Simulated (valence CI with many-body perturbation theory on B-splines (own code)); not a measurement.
## E1 transitions of Hs95+

Level of theory: relativistic CI+MBPT: three valence electrons over a frozen Dirac-Fock core [Ne], radial functions for each j: 11 s, 11 p, 9 d, 7 f, 5 g, 2 h, 1 i, with the one-electron correlation potential Σ1, the two-electron term Σ2, the three-electron term Σ3, Breit, model QED; selected CI, second order for the rest (own B-spline code, finite nucleus).

No measured spectrum was set against this ion. As an estimate, large intervals hold to a few tenths of a per cent, small ones and those within an open d or f shell to about a per cent.

Lines 51 to 100 of 245 in falling wavelength, among levels below 488.72 Ry, chosen from the strongest by gf and those to the six lowest levels. Wavelengths and rates use the calculated energies. Electric multipoles are in the length gauge, E1 and E2 with the static RPA response of the core. Weak lines are less certain than strong ones. Lines between different terms over intervals too small for the method are left out, as are lines whose strength nearly cancels. The highest levels of a list are the least certain.

Levels are named by their leading jj configuration (3d3/2^4 stands for four electrons in 3d with j = 3/2), which in mixed levels can hold well under half, so a name can repeat and another be missing. Letters in brackets count levels of one name in rising energy.

```tsv
λ vac (Å)	Upper	Lower	A (s⁻¹)	S (a.u.)
15.58	(3s 3d3/2 3d5/2) J=7/2 [c]	(3s 3p3/2 3d3/2) J=5/2 [c]	2.04e+12	3.05e-02
15.57	(3s 3d3/2 3d5/2) J=5/2 [b]	(3s 3p3/2 3d3/2) J=5/2 [c]	7.85e+11	8.78e-03
15.42	(3s 3p1/2 3d5/2) J=3/2	(3s 3p1/2 3p3/2) J=1/2	1.76e+12	1.28e-02
15.39	(3s 3p1/2 3d5/2) J=5/2 [a]	(3s 3p1/2 3p3/2) J=5/2	6.80e+10	7.34e-04
15.35	(3s 3d3/2 3d5/2) J=1/2	(3s 3p3/2 3d3/2) J=1/2 [b]	2.01e+12	7.18e-03
15.32	(3p1/2 3p3/2 3d5/2) J=3/2 [a]	(3p1/2 3p3/2^2) J=3/2	9.62e+11	6.84e-03
15.25	(3s 3d3/2 3d5/2) J=5/2 [b]	(3s 3p3/2 3d3/2) J=3/2 [b]	1.23e+12	1.29e-02
15.20	(3p1/2 3p3/2 3d5/2) J=5/2 [b]	(3s 3p3/2 3d3/2) J=3/2 [a]	4.04e+11	4.20e-03
15.19	(3s 3p3/2 3d5/2) J=1/2	(3s 3p3/2^2) J=1/2	2.51e+12	8.69e-03
15.19	(3p1/2 3p3/2 3d5/2) J=1/2	(3p1/2 3p3/2^2) J=1/2	1.91e+12	6.61e-03
15.10	(3s 3p3/2 3d5/2) J=5/2 [a]	(3s 3p3/2^2) J=5/2	1.78e+12	1.81e-02
15.06	(3s 3d3/2 3d5/2) J=7/2 [b]	(3s 3p3/2 3d3/2) J=5/2 [b]	2.67e+12	3.60e-02
15.00	(3s 3p3/2 3d5/2) J=5/2 [b]	(3s 3p3/2^2) J=3/2	3.84e+12	3.84e-02
15.00	(3s 3d3/2 3d5/2) J=5/2 [a]	(3s 3p3/2 3d3/2) J=3/2 [a]	2.07e+12	2.07e-02
15.00	(3p1/2 3p3/2 3d5/2) J=3/2 [b]	(3p1/2 3p3/2^2) J=1/2	1.54e+12	1.03e-02
14.99	(3s 3d3/2 3d5/2) J=3/2 [b]	(3s 3p3/2 3d3/2) J=3/2 [b]	1.04e+12	6.90e-03
14.98	(3s 3p1/2 3d5/2) J=5/2 [b]	(3s 3p1/2 3p3/2) J=3/2 [b]	1.33e+12	1.32e-02
14.93	(3p1/2 3p3/2 3d5/2) J=5/2 [a]	(3s 3p3/2 3d3/2) J=5/2 [a]	1.18e+12	1.17e-02
14.93	(3s^2 3d5/2) J=5/2	(3s^2 3p3/2) J=3/2	2.48e+12	2.44e-02
14.91	(3s 3p1/2 3d5/2) J=3/2	(3s 3p1/2 3p3/2) J=3/2 [b]	4.11e+11	2.69e-03
14.90	(3s 3p1/2 3d5/2) J=7/2	(3s 3p1/2 3p3/2) J=5/2	2.09e+12	2.73e-02
14.88	(3s 3p3/2 3d5/2) J=7/2 [a]	(3s 3p3/2^2) J=5/2	2.86e+12	3.73e-02
14.85	(3s 3p3/2 3d5/2) J=3/2 [b]	(3s 3p3/2^2) J=1/2	1.94e+12	1.25e-02
14.85	(3p1/2^2 3d5/2) J=5/2	(3p1/2^2 3p3/2) J=3/2	1.41e+12	1.37e-02
14.84	(3p1/2 3p3/2 3d5/2) J=5/2 [b]	(3p1/2 3p3/2^2) J=3/2	2.80e+12	2.71e-02
14.82	(3s 3p1/2 3d5/2) J=5/2 [a]	(3s 3p1/2 3p3/2) J=3/2 [a]	2.30e+12	2.22e-02
14.80	(3s 3d3/2 3d5/2) J=3/2 [a]	(3s 3p3/2 3d3/2) J=3/2 [a]	4.71e+11	3.01e-03
14.74	(3s 3d3/2 3d5/2) J=7/2 [a]	(3s 3p3/2 3d3/2) J=5/2 [a]	2.48e+12	3.13e-02
14.72	(3s 3d3/2 3d5/2) J=3/2 [a]	(3s 3p3/2 3d3/2) J=1/2 [a]	1.63e+12	1.03e-02
14.60	(3s 3p1/2 3d5/2) J=5/2 [b]	(3s 3p1/2 3p3/2) J=5/2	4.33e+11	3.99e-03
14.53	(3s 3p1/2 3d5/2) J=3/2	(3s 3p1/2 3p3/2) J=5/2	5.09e+10	3.08e-04
14.52	(3s 3d3/2 3d5/2) J=9/2	(3s 3p3/2 3d3/2) J=7/2	2.17e+12	3.28e-02
14.31	(3s 3d3/2 3d5/2) J=7/2 [c]	(3s 3p3/2 3d3/2) J=7/2	3.73e+11	4.32e-03
14.29	(3s 3p3/2 3d5/2) J=7/2 [b]	(3s 3p3/2^2) J=5/2	1.12e+12	1.29e-02
14.09	(3s 3p1/2 3d5/2) J=5/2 [b]	(3s 3p1/2 3p3/2) J=3/2 [a]	4.12e+09	3.41e-05
14.02	(3s 3p1/2 3d5/2) J=3/2	(3s 3p1/2 3p3/2) J=3/2 [a]	1.78e+11	9.71e-04
12.67	(3p1/2^2 3d3/2) J=3/2	(3s^2 3p3/2) J=3/2	2.06e+08	8.27e-07
5.775	(3s^2 3p3/2) J=3/2	(3s 3p1/2^2) J=1/2	5.37e+10	2.04e-05
4.550	(3s 3p1/2 3p3/2) J=3/2 [a]	(3s^2 3p1/2) J=1/2	8.09e+11	1.50e-04
4.550	(3p1/2 3p3/2 3d3/2) J=3/2 [a]	(3s 3p1/2 3d3/2) J=1/2	5.39e+12	1.00e-03
4.547	(3s 3p3/2 3d3/2) J=5/2 [b]	(3s^2 3d3/2) J=3/2	8.95e+12	2.49e-03
4.536	(3p1/2 3p3/2 3d5/2) J=7/2	(3s 3p1/2 3d5/2) J=5/2 [b]	4.71e+12	1.73e-03
4.535	(3s 3p3/2 3d5/2) J=5/2 [a]	(3s^2 3d5/2) J=5/2	1.58e+13	4.36e-03
4.522	(3p1/2 3p3/2^2) J=3/2	(3s 3p1/2 3p3/2) J=1/2	3.68e+13	6.71e-03
4.520	(3s 3p3/2^2) J=5/2	(3s^2 3p3/2) J=3/2	3.07e+13	8.40e-03
4.516	(3s 3p1/2 3d3/2) J=3/2 [a]	(3s 3p1/2^2) J=1/2	8.65e+10	1.57e-05
4.513	(3p1/2 3p3/2 3d5/2) J=3/2 [a]	(3s 3p1/2 3d5/2) J=3/2	3.19e+13	5.79e-03
4.511	(3p1/2 3p3/2 3d3/2) J=5/2 [b]	(3s 3p1/2 3d3/2) J=3/2 [b]	4.16e+13	1.13e-02
4.507	(3s 3p3/2 3d3/2) J=5/2 [a]	(3s 3p1/2 3p3/2) J=3/2 [b]	1.69e+13	4.58e-03
4.507	(3p1/2 3p3/2 3d5/2) J=7/2	(3s 3p1/2 3d5/2) J=7/2	7.56e+12	2.73e-03
```

Timing: the calculation behind this needed 98 s of wall time on one thread of Arm Neoverse V2. The host was shared with other jobs.
